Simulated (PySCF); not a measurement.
AlCl2FH2O, neutral, multiplicity 1. Atoms are numbered in the order given.

```xyz
7

Al     0.2644    -0.0915    -0.0569
F      1.7467    -0.8730    -0.0575
Cl    -0.2505     0.9755     1.6919
Cl    -0.4537     0.6098    -1.8925
O     -0.7354    -1.7236     0.3752
H     -1.1796    -1.6384     1.2346
H     -0.1235    -2.4759     0.4303
```

Geometry optimised at ωB97X-D3(BJ)/def2-SVP.

All values below come from TDA-ωB97X/def2-SVPD (PySCF 2.14.0).

Vertical excitations. 

**Question.** List the lowest excited states. (The exact figures need the calculation; the answer reports its results.)

**Answer.** 
| state | energy (eV) | λ (nm) | f | main pairs |
|---|---|---|---|---|
| S1 | 7.89 | 157 | 0.041 | HOMO→LUMO 72 % |
| S2 | 8.10 | 153 | 0.012 | HOMO−1→LUMO 62 %, HOMO−2→LUMO 11 %, HOMO−1→LUMO+1 10 % |
| S3 | 8.41 | 147 | 0.123 | HOMO−2→LUMO 61 % |
| S4 | 8.46 | 146 | 0.170 | HOMO−3→LUMO 60 % |
| S5 | 8.87 | 140 | 0.012 | HOMO→LUMO+1 48 %, HOMO→LUMO+4 13 %, HOMO→LUMO 11 %, HOMO→LUMO+3 8 % |
| S6 | 9.20 | 135 | 0.008 | HOMO−1→LUMO+1 33 %, HOMO−4→LUMO 19 %, HOMO−1→LUMO 9 %, HOMO−1→LUMO+4 8 % |
| S7 | 9.33 | 133 | 0.121 | HOMO−4→LUMO 36 %, HOMO−3→LUMO+1 21 %, HOMO−1→LUMO+1 7 %, HOMO−5→LUMO 7 % |
| S8 | 9.38 | 132 | 0.036 | HOMO−2→LUMO+1 23 %, HOMO−3→LUMO+1 17 %, HOMO−4→LUMO 14 % |
| S9 | 9.55 | 130 | 0.030 | HOMO−2→LUMO+1 29 %, HOMO−3→LUMO+1 15 %, HOMO−1→LUMO+1 6 % |
| S10 | 9.75 | 127 | 0.076 | HOMO−5→LUMO 45 %, HOMO−6→LUMO 15 % |
| T1 | 7.69 | 161 | 0 | HOMO→LUMO 63 %, HOMO→LUMO+1 15 % |
| T2 | 7.92 | 157 | 0 | HOMO−1→LUMO 57 %, HOMO−1→LUMO+1 14 % |
| T3 | 8.17 | 152 | 0 | HOMO−2→LUMO 59 % |
| T4 | 8.18 | 152 | 0 | HOMO−3→LUMO 58 % |
Triplets are in the Tamm–Dancoff approximation.
